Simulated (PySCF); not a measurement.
Input for PySCF:
```python
from pyscf import gto, scf, ci

mol = gto.M(
    atom='''
N    -1.62579543   -0.39223561    0.32389398
Si    0.00678283   -0.01584632   -0.02667791
O     0.15160035    1.19118861   -1.09394970
O     0.87561401   -1.26695771   -0.55805838
F     0.62124204    0.48100088    1.37992041
H    -1.80161194   -0.95929876    1.13650394
H    -2.21464231   -0.69352764   -0.43425094
H    -0.26657387    2.02708298   -0.90986608
H     1.75954311   -1.12961394   -0.88937291
''',
    basis='def2-svp',
    verbose=4,
    max_memory=1800,
)

mf = scf.RHF(mol)
mf.kernel()

myci = ci.CISD(mf, frozen=9)
myci.kernel()
print('E(CISD) = %.10f' % myci.e_tot)
```

What does this run give for the total energy, SCF-reference Mulliken (on the basis functions themselves) charges in atom order, SCF-reference dipole moment, nuclear repulsion energy?


```
Quantity                                                                                                                                                        Result
--------------------------------------------------------------------------------  ------------------------------------------------------------------------------------
total energy                                                                                                                                              -595.4634 Eh
SCF-reference Mulliken (on the basis functions themselves) charges in atom order  N1 -0.54, Si2 1.36, O3 -0.55, O4 -0.54, F5 -0.49, H6 0.15, H7 0.15, H8 0.22, H9 0.23
SCF-reference dipole moment                                                                                                                                     1.40 D
nuclear repulsion energy                                                                                                                                   267.5326 Eh
```

Roughly what does it cost on one core?

roughly 12 core-seconds.
